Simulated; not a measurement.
`NC[SiH]([SiH3])S` + H–F → `F[SiH]([SiH3])S` + CH₃NH₂  (ligand exchange at the Si–C bond)

Gas-phase electronic energies from the program, PBE0-D4/def2-TZVP geometries. CBS: MP2 limit from def2 TZ/QZ plus the TZ coupled-cluster correction, frozen cores. This one scheme is used for every species. Functionals use def2-TZVPP. B3LYP here is the variant with VWN-RPA as its local correlation; programs differ in this. Each species was taken in one conformer, which may not be the lowest.

`NC[SiH]([SiH3])S`:

Cartesian coordinates in Å:
```
N -0.802 2.297 -0.432
C 0.254 1.309 -0.290
Si -0.463 -0.428 -0.415
Si 1.151 -2.069 0.007
S -2.084 -0.665 0.983
H -1.528 2.144 0.258
H -0.451 3.237 -0.308
H 0.965 1.412 -1.119
H 0.846 1.384 0.638
H -1.116 -0.625 -1.735
H 1.562 -1.990 1.437
H 0.593 -3.421 -0.253
H 2.364 -1.875 -0.837
H -1.291 -0.711 2.067
```

H–F:

Z-matrix (Å, degrees):
```
F
H 1 0.920
```

`F[SiH]([SiH3])S`:

Cartesian coordinates in Å:
```
F -0.799 -2.065 -0.347
Si -0.471 -0.784 0.562
Si 1.185 0.476 -0.505
S -2.203 0.400 0.897
H -0.104 -1.280 1.910
H 1.650 1.539 0.425
H 2.338 -0.370 -0.909
H 0.593 1.110 -1.714
H -2.189 0.973 -0.319
```

CH₃NH₂:

Z-matrix (Å, degrees):
```
C
N 1 1.453
H 1 1.092 2 109.4
H 1 1.100 2 115.4 3 -121.6
H 1 1.092 2 109.4 3 116.8
H 2 1.012 1 110.6 3 62.6
H 2 1.012 1 110.6 3 -179.3
```

```tsv
level	ΔE (kJ/mol)	difference from CCSD(T)/CBS
PBE-D4	-128.6	7.3
PBE0-D4	-129.8	6.1
B3LYP-D4	-142.5	-6.6
ωB97X-V	-142.2	-6.3
ωB97M-V	-140.2	-4.3
B2PLYP	-149.8	-13.9
r2SCAN	-146.0	-10.1
PBE0	-137.8	-1.9
MP2/def2-TZVPP	-133.4	2.5
SCS-MP2/def2-TZVPP	-142.3	-6.4
CCSD(T)/def2-TZVPP	-136.3	-0.4
HF/def2-QZVPP	-172.1	-36.2
SCS-MP2/def2-QZVPP	-142.9	-7.0
HF/CBS(def2)	-172.5	-36.6
MP2/CBS(def2)	-133.0	2.9
CCSD/CBS(def2)	-140.7	-4.8
CCSD(T)/CBS	-135.9	0
```

Largest T1 diagnostic among the species: 0.013.

In def2-TZVPP, CCSD(T) changes the Hartree–Fock value by +33.5 kJ/mol (the triples alone add +4.7 kJ/mol) and MP2 changes it by +36.3 kJ/mol. The D4 term adds +13.8 kJ/mol with B3LYP and +8.0 kJ/mol with PBE0; it sums over pairs of atoms, weighted by their polarisabilities, and B3LYP, whose exchange is more repulsive, gets the larger term.

CCSD(T)/CBS has its own doubt, a few kJ/mol and more with outer-core shells, so smaller differences from it don't rank the levels.

Wall times of runs on species here (2 to 14 atoms): CCSD(T)/def2-QZVPP single point, 0.75 s on 2 threads; B3LYP-D4/def2-TZVPP single point (4 runs), 0.25 to 5.5 s each on 2 threads, plus one NVIDIA H100 GPU for one of the runs; MP2/def2-QZVPP single point (3 runs), 4.9 to 20 s each on 2 threads, plus one NVIDIA H100 GPU for one of the runs; PBE0-D4/def2-TZVP vibrational analysis (3 runs), 1.2 s to 2.1 min each on 2 threads. They ran on AMD EPYC 7R13 or Intel Xeon at 2.8 GHz (where recorded). Some hosts and some GPUs were shared with other jobs. The program was a development build.
